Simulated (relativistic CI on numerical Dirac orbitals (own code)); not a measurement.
## Level scheme of Cn70+

Method of calculation: Dirac-Coulomb-Breit CI, KLI orbitals optimised for each configuration, a model potential for QED, unscaled Slater integrals (own radial code, finite nucleus).

Configurations in the expansion (outside the closed core [Ar] 3d10): 4s2 4p6 4d6, 4s2 4p6 4d5 4f, 4s2 4p5 4d7, 4s2 4p5 4d6 4f, 4s 4p6 4d7, 4s 4p6 4d6 4f, 4s2 4p6 4d5 5s, 4s2 4p6 4d4 4f 5s, 4s2 4p6 4d5 5d, 4s2 4p6 4d5 6s, 4s 4p6 4d6 5s, 4p6 4d8, 4p5 4d9, 4p5 4d8 4f, 4s2 4p6 4d4 5s2, 4s2 4p6 4d3 4f 5s2, 4s2 4p5 4d4 4f 5s2, 4s 4p6 4d4 4f 5s2. Double excitations out of closed p, d and f shells are left out; levels of such configurations are missing from the list, as are those of other unlisted configurations, and high levels can miss mixing partners.

The lowest level is 4s2 4p6 4d6 3F_4, with 43 % of that term; Hund's rules for 4s2 4p6 4d6 give 5D with J = 4, of which the calculation keeps J, while another term leads.

```
No.  Configuration  Term  J   E (eV)   %  Landé g        jj configuration (%)
  1    4s2 4p6 4d6    3F  4    0.000  43    1.202                4d5/2^2 (99)
  2    4s2 4p6 4d6    3P  2    6.254  35    1.213                4d5/2^2 (99)
  3    4s2 4p6 4d6    3P  0   22.428  60                         4d5/2^2 (99)
  4    4s2 4p6 4d6    5D  4  149.763  47    1.185        4d3/2^3 4d5/2^3 (99)
  5    4s2 4p6 4d6    5D  3  149.779  51    1.296        4d3/2^3 4d5/2^3 (99)
  6    4s2 4p6 4d6    5D  1  153.859  38    1.184        4d3/2^3 4d5/2^3 (99)
  7    4s2 4p6 4d6    3G  5  155.668  63    1.126        4d3/2^3 4d5/2^3 (99)
  8    4s2 4p6 4d6    3H  6  155.672  62    1.090        4d3/2^3 4d5/2^3 (99)
  9    4s2 4p6 4d6    3F  2  161.570  46    1.008        4d3/2^3 4d5/2^3 (99)
 10    4s2 4p6 4d6    3D  3  162.801  34    1.066        4d3/2^3 4d5/2^3 (99)
 11    4s2 4p6 4d6    3P  0  168.604  51                 4d3/2^3 4d5/2^3 (98)
 12    4s2 4p6 4d6    1G  4  173.727  51    1.048        4d3/2^3 4d5/2^3 (99)
 13    4s2 4p6 4d6    3P  1  173.728  76    1.303        4d3/2^3 4d5/2^3 (99)
 14    4s2 4p6 4d6    3F  3  174.459  59    1.054       4d3/2^3 4d5/2^3 (100)
 15    4s2 4p6 4d6    1D  2  175.140  32    1.117        4d3/2^3 4d5/2^3 (99)
 16    4s2 4p6 4d6    5D  2  303.636  66    1.407        4d3/2^2 4d5/2^4 (99)
 17    4s2 4p6 4d6    5D  0  305.643  67                 4d3/2^2 4d5/2^4 (99)
 18    4s2 4p6 4d6    3H  4  307.569  41    1.107        4d3/2^2 4d5/2^4 (99)
 19    4s2 4p6 4d6    5D  3  309.372  39    1.198        4d3/2^2 4d5/2^4 (99)
 20    4s2 4p6 4d6    3H  5  310.803  63    1.082       4d3/2^2 4d5/2^4 (100)
 21    4s2 4p6 4d6    1I  6  313.134  62    1.050        4d3/2^2 4d5/2^4 (99)
 22    4s2 4p6 4d6    3F  3  316.371  44    0.995        4d3/2^2 4d5/2^4 (99)
 23    4s2 4p6 4d6    3D  1  316.727  51    0.975        4d3/2^2 4d5/2^4 (99)
 24    4s2 4p6 4d6    1G  4  318.689  47    1.032        4d3/2^2 4d5/2^4 (99)
 25    4s2 4p6 4d6    3F  2  319.962  35    1.046        4d3/2^2 4d5/2^4 (99)
 26    4s2 4p6 4d6    3F  2  329.494  61    0.918        4d3/2^2 4d5/2^4 (99)
 27    4s2 4p6 4d6    3F  4  332.464  62    1.154        4d3/2^2 4d5/2^4 (99)
 28    4s2 4p6 4d6    1D  2  344.614  69    1.031        4d3/2^2 4d5/2^4 (99)
 29    4s2 4p6 4d6    1S  0  358.908  75                 4d3/2^2 4d5/2^4 (99)
 30     4d5(2F) 4f   3H°  4  371.425  22    1.019            4d5/2 4f5/2 (99)
 31     4d5(2F) 4f   3G°  3  374.100  21    1.036            4d5/2 4f5/2 (99)
 32     4d5(2F) 4f   3F°  2  376.930  25    1.007            4d5/2 4f5/2 (99)
 33     4d5(2D) 4f   3H°  5  381.008  20    1.038            4d5/2 4f5/2 (98)
 34     4d5(2D) 4f   3D°  1  383.351  26    1.057            4d5/2 4f5/2 (98)
 35     4d5(2D) 4f   3P°  0  384.949  47                     4d5/2 4f5/2 (99)
 36     4d5(2D) 4f   3F°  4  427.436  27    1.167            4d5/2 4f7/2 (96)
 37     4d5(2D) 4f   3H°  6  429.219  31    1.171            4d5/2 4f7/2 (99)
 38     4d5(2F) 4f   3D°  2  434.926  23    1.174            4d5/2 4f7/2 (91)
 39     4d5(2D) 4f   3G°  5  440.776  25    1.147            4d5/2 4f7/2 (86)
 40     4d5(2F) 4f   3F°  3  442.896  20    1.146            4d5/2 4f7/2 (90)
 41     4d5(4P) 4f   3D°  1  455.990  30    1.036            4d5/2 4f7/2 (93)
 42    4s2 4p6 4d6    3P  1  463.088  55    1.489         4d3/2 4d5/2^5 (100)
 43    4s2 4p6 4d6    1G  4  471.921  32    1.032          4d3/2 4d5/2^5 (99)
 44    4s2 4p6 4d6    1D  2  476.052  25    1.157          4d3/2 4d5/2^5 (99)
 45    4p5 4d7(4F)   5G°  6  476.677  54    1.234        4p3/2^3 4d5/2^3 (98)
 46    4s2 4p6 4d6    3F  3  477.628  35    1.065          4d3/2 4d5/2^5 (99)
 47    4p5 4d7(2D)   3P°  0  482.718  59                 4p3/2^3 4d5/2^3 (98)
 48    4p5 4d7(2G)   3G°  5  483.975  40    1.202        4p3/2^3 4d5/2^3 (86)
 49    4p5 4d7(2P)   3D°  3  485.072  45    1.209        4p3/2^3 4d5/2^3 (90)
 50    4p5 4d7(2D)   3F°  4  495.174  45    1.241        4p3/2^3 4d5/2^3 (86)
 51    4p5 4d7(2P)   3P°  2  495.636  30    1.248        4p3/2^3 4d5/2^3 (87)
 52    4p5 4d7(4F)   3F°  4  499.267  38    1.196        4p3/2^3 4d5/2^3 (79)
 53    4p5 4d7(2D)   3P°  2  499.709  29    1.201        4p3/2^3 4d5/2^3 (85)
 54    4p5 4d7(2P)   3D°  3  501.721  26    1.236        4p3/2^3 4d5/2^3 (63)
 55    4p5 4d7(2D)   3P°  1  507.034  19    1.279        4p3/2^3 4d5/2^3 (58)
 56    4p5 4d7(2D)   3D°  3  508.091  45    1.211        4p3/2^3 4d5/2^3 (87)
 57    4p5 4d7(2D)   1P°  1  517.647  23    1.045        4p3/2^3 4d5/2^3 (69)
 58     4d5(2F) 4f   3H°  4  517.966  21    1.041  4d3/2^3 4d5/2^2 4f5/2 (98)
 59     4d5(2F) 4f   3G°  3  519.196  22    1.039  4d3/2^3 4d5/2^2 4f5/2 (97)
 60     4d5(6S) 4f   7F°  2  520.781  22    1.017  4d3/2^3 4d5/2^2 4f5/2 (98)
 61     4d5(2G) 4f   3H°  5  522.616  24    1.002  4d3/2^3 4d5/2^2 4f5/2 (99)
 62     4d5(2H) 4f   3I°  6  522.657  30    0.990  4d3/2^3 4d5/2^2 4f5/2 (99)
 63     4d5(2F) 4f   3D°  1  522.860  23    0.943  4d3/2^3 4d5/2^2 4f5/2 (85)
 64     4d5(4P) 4f   5D°  0  523.005  33           4d3/2^3 4d5/2^2 4f5/2 (97)
 65     4d5(2F) 4f   3I°  5  524.392  19    1.067  4d3/2^3 4d5/2^2 4f5/2 (98)
 66     4d5(4D) 4f   5H°  3  525.101  22    0.932  4d3/2^3 4d5/2^2 4f5/2 (97)
 67     4d5(4G) 4f   3G°  4  525.848  21    1.063  4d3/2^3 4d5/2^2 4f5/2 (99)
 68     4d5(4D) 4f   5G°  2  526.232  43    0.760  4d3/2^3 4d5/2^2 4f5/2 (98)
 69     4d5(2H) 4f   3K°  7  526.409  31    1.018  4d3/2^3 4d5/2^2 4f5/2 (98)
 70     4d5(2F) 4f   3F°  3  528.281  24    1.050  4d3/2^3 4d5/2^2 4f5/2 (99)
```

Energies count from the lowest computed level; ° marks odd parity. Percentages are summed over parent terms; the parents shown are those of the largest component, closed shells are left out there. Filled j subshells are mostly left out of the jj labels.

The mean weight of the leading LS term, summed over parents, in these 70 levels is 40 %, and that of the leading jj configuration (from the same eigenvectors) 95 %, so jj coupling describes them better and the LS labels are nominal.

At this charge energies of transitions that change n are usually good to better than 1 %, and those within a shell (Δn = 0) to a few per cent.

LS names give the leading component of a level, which can be under half, so a name can repeat, a term be missing and a line seem to break the LS rules.

Time and hardware: the run behind this took 16 s (wall time) on one thread of Intel Xeon Platinum 8259CL (Skylake/Cascade Lake). The host was shared, so the time is rough.
